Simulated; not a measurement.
Reactions of `Cl[SiH2][NH][GeH2][Cl]`.

Gas-phase electronic energies from the program, PBE0-D4/def2-TZVP geometries. CBS: MP2 limit from def2 TZ/QZ plus the TZ coupled-cluster correction, frozen cores. This one scheme is used for every species, atoms too. No spin–orbit coupling; open shells (•) take unrestricted orbitals. Spin–orbit coupling would lower the free atoms: a little for F. Bonds to Ge, Se are less sure, by a few kJ/mol each and by 10 to 20 or more in all where they break to atoms, as the def2 sets lack core-valence functions. Scalar relativity is left out up to krypton. Each species was taken in one conformer, which may not be the lowest.

(1) Order these by ΔE at CCSD(T)/CBS, lowest first. (Best estimate.)
A. `Cl[SiH2][NH][GeH2][Cl]` + `CC(=N)[SeH]` → `N=C([SeH])[SiH2]Cl` + `C[NH][GeH2][Cl]`
B. `Cl[SiH2][NH][GeH2][Cl]` + `C=C[NH][GeH3]` → `C=C[N]([GeH3])[SiH2]Cl` + `[NH2][GeH2][Cl]`
C. `Cl[SiH2][NH][GeH2][Cl]` + `CNC(C)=O` → `CC(=O)N[SiH2]Cl` + `C[NH][GeH2][Cl]`
D. `Cl[SiH2][NH][GeH2][Cl]` + `FC[SiH3]` → `FC([SiH3])[SiH2]Cl` + `[NH2][GeH2][Cl]`
E. `Cl[SiH2][NH][GeH2][Cl]` + F• → `Cl[SiH][NH][GeH2][Cl]`• + H–F
F. `Cl[SiH2][NH][GeH2][Cl]` + `O[SiH](O)F` → `O[SiH](F)O[SiH2]Cl` + `[NH2][GeH2][Cl]`
G. `Cl[SiH2][NH][GeH2][Cl]` + `NC[SiH3]` → `[SiH3]CN[SiH2]Cl` + `[NH2][GeH2][Cl]`
H. `Cl[SiH2][NH][GeH2][Cl]` + `C#[C][GeH2][F]` → `F[SiH](Cl)[NH][GeH2][Cl]` + `C#[C][GeH3]`

Largest T1 diagnostic: 0.014, for `CNC(C)=O`.

## Answers

(1) E (-182.6 kJ/mol), H (-97.6 kJ/mol), F (-51.4 kJ/mol), B (-5.7 kJ/mol), G (+2.7 kJ/mol), C (+20.6 kJ/mol), D (+80.0 kJ/mol), A (+133.5 kJ/mol).

Wall-clock times of runs on species here (2 to 14 atoms): PBE0-D4/def2-TZVP relaxation (20 runs), 0.76 to 90 s each on 2 to 4 threads, plus one NVIDIA H100 GPU for 5 of the runs; PBE0-D4/def2-TZVP vibrational analysis (11 runs), 1.2 s to 2.2 min each on 2 to 4 threads. They ran on various AMD EPYC, Arm Neoverse and Intel Xeon processors (where recorded). Some hosts and some GPUs were shared, so the times are rough. The program was a development build.
